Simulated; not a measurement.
Reaction (redistribution): `CN[SiH](N)N` + `C[BH][InH2]` → `CB[SiH](N)N` + `C[NH][InH2]`

Calculated with an electronic-structure code (gas phase, PBE0-D4/def2-TZVP geometries, no zero-point term in ΔE). CBS: MP2 limit from def2 TZ/QZ plus the TZ coupled-cluster correction, frozen cores. DFT in def2-TZVPP. Elements past krypton have def2 core potentials. For In outer-core shells are correlated without core-valence functions, which leaves a few kJ/mol of doubt a bond. Each species was taken in one conformer, which may not be the lowest.

`CN[SiH](N)N`:

Cartesian coordinates in Å:
```
C 2.044 0.242 -0.022
N 0.839 -0.392 0.462
Si -0.702 -0.350 -0.276
N -0.899 1.262 -0.829
N -1.728 -1.061 0.903
H 2.629 0.673 0.799
H 1.775 1.056 -0.697
H 2.699 -0.444 -0.575
H 1.007 -1.165 1.085
H -0.952 -1.163 -1.502
H -1.523 1.461 -1.592
H -0.803 2.051 -0.211
H -2.599 -1.480 0.619
H -1.786 -0.689 1.837
```

`C[BH][InH2]`:

```xyz
9

C     0.891   -0.808   -0.905
B     0.449    0.481   -0.157
In   -1.393    0.707    1.112
H     1.417   -0.609   -1.843
H     1.656   -1.240   -0.236
H     0.138   -1.582   -1.061
H     1.197    1.422   -0.216
H    -2.895    1.334    0.509
H    -1.460    0.294    2.797
```

`CB[SiH](N)N`:

```xyz
14

C    -2.098   -0.281   -0.357
B    -1.059    0.372    0.600
Si    0.927    0.489    0.249
N     1.196    0.163   -1.417
N     1.825   -0.674    1.162
H    -2.921   -0.794    0.148
H    -1.692   -0.916   -1.147
H    -2.568    0.585   -0.857
H    -1.472    0.826    1.636
H     1.496    1.787    0.735
H     2.114    0.207   -1.829
H     0.472    0.329   -2.096
H     2.168   -0.436    2.078
H     1.611   -1.656    1.092
```

`C[NH][InH2]`:

```xyz
9

C    -0.092   -0.820    1.053
N    -0.181    0.443    0.359
In    0.221    0.825   -1.574
H     0.240   -1.602    0.366
H    -1.058   -1.144    1.464
H     0.626   -0.797    1.883
H    -0.484    1.194    0.959
H     0.003    2.454   -2.051
H     0.725   -0.552   -2.459
```

(1) Is it downhill or uphill in electronic energy at CCSD(T)/CBS, and by how much? (Estimate.)

(2) What do these levels give: r2SCAN-D4, ωB97X-V, ωB97M-V, B2PLYP, r2SCAN, PBE0, HF/def2-TZVPP, CCSD(T)/def2-TZVPP, HF/def2-QZVPP, MP2/def2-QZVPP, SCS-MP2/def2-QZVPP, CCSD/CBS(def2)? (Best estimate.)

Largest T1 diagnostic among the species: 0.016.

Answers

(1) Computed: Uphill: ΔE = +64.7 kJ/mol.

(2) Computed: r2SCAN-D4 66.9, ωB97X-V 67.7, ωB97M-V 75.0, B2PLYP 66.7, r2SCAN 66.8, PBE0 68.4, HF/def2-TZVPP 80.0, CCSD(T)/def2-TZVPP 68.2, HF/def2-QZVPP 79.7, MP2/def2-QZVPP 69.1, SCS-MP2/def2-QZVPP 67.7, CCSD/CBS(def2) 68.3 kJ/mol.

From PBE to PBE0 (25 % exact exchange), in def2-TZVPP and without D4, ΔE moves by +10.3 kJ/mol. In def2-TZVPP, CCSD(T) changes the Hartree–Fock value by −11.8 kJ/mol (the triples alone add −3.6 kJ/mol) and MP2 changes it by −8.7 kJ/mol.

Wall times of runs on species here (9 to 14 atoms): PBE0-D4/def2-TZVPP single point (4 runs), 2.4 to 3.5 s each on 2 to 4 threads; wB97X-V/def2-TZVPP single point (4 runs), 7.5 to 9 s each on 2 to 4 threads; wB97M-V/def2-TZVPP single point (4 runs), 11 to 14 s each on 2 to 4 threads; CCSD(T)/def2-QZVPP single point, 13 s on one NVIDIA H100 GPU, with 2 threads; PBE0-D4/def2-TZVP relaxation (4 runs), 34 to 64 s each on 2 to 4 threads; CCSD(T)/def2-TZVPP single point (4 runs), 62 s to 4.9 min each on 2 to 4 threads. They ran on Arm Neoverse V1 or Arm Neoverse V2 (where recorded). Some hosts and some GPUs were shared, so the times are rough. The program was a development build.
